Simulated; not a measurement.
Values are calculated unless marked as measured or tabulated.
The nuclear charge of neutral francium is varied continuously with 87 electrons held in [Rn] 7s1. Code: a radial shooting solver on a logarithmic mesh with Libxc functionals. Model: scalar-relativistic Kohn-Sham, PBE, spin-polarised, spherical densities, point nucleus; open shells are filled with parallel spins first (spin-orbit coupling, left out, can overturn this in heavy ions). By the Hellmann-Feynman theorem dE/dZ = E(electron-nucleus)/Z, the electronic potential at the nucleus. The scalar-relativistic energy here is not variational (the density holds large components alone), so the two differ by a part that grows with Z.

Z      E (hartree)  E(electron-nucleus)/Z (hartree)  HOMO  e(HOMO) (eV)  <r> HOMO (bohr)
86.75  -24081.8399                         -697.416    7s        -1.244            6.033
87     -24258.6047                         -700.690    7s        -2.356            5.446
87.25  -24436.2129                         -703.970    7s        -3.604            5.039
87.5   -24614.6662                         -707.256    7s        -4.967            4.730
87.75  -24793.9667                         -710.550    7s        -6.430            4.482
88     -24974.1165                         -713.852    7s        -7.983            4.276

The central difference of E at Z = 87 is -708.746 hartree, to compare with the third column; the second derivative is -13.5 hartree.

Timing: 6 timed runs behind this took 0.36 to 0.38 s of wall time each (median 0.36 s), on one thread (processor not recorded).
